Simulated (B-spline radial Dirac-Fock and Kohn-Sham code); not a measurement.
**EELS cross sections of the Pd L2 (2p1/2) edge**

System: the free palladium atom, [Kr] 4d10. Calculated with a B-spline atomic structure program, using the first Born approximation with generalised oscillator strengths from a Dirac-Hartree-Slater potential (longitudinal and transverse terms; continuum final states only, so no white lines or fine structure). The edge is taken at 3330.0 eV (tabulated value).

Edge shape dσ/dE in barn per eV:

```
E − edge (eV)  60 kV, 100 mrad  120 kV, 100 mrad  200 kV, 100 mrad
            1            0.463             0.393             0.339
            3            0.501             0.426             0.366
            6            0.532             0.452             0.389
           10            0.558             0.475             0.408
           15            0.582             0.495             0.426
           20            0.600             0.510             0.439
           30            0.621             0.529             0.455
           40            0.626             0.533             0.459
           50            0.621             0.529             0.456
           65            0.605             0.516             0.445
           80            0.590             0.504             0.435
          100            0.575             0.493             0.426
          125            0.562             0.483             0.418
          150            0.549             0.473             0.409
          200            0.520             0.450             0.390
          250            0.494             0.429             0.374
          300            0.470             0.411             0.358
```

For the first setting the maximum lies 40 eV above the edge. The intensity 300 eV above the edge is 75 % of the maximum.
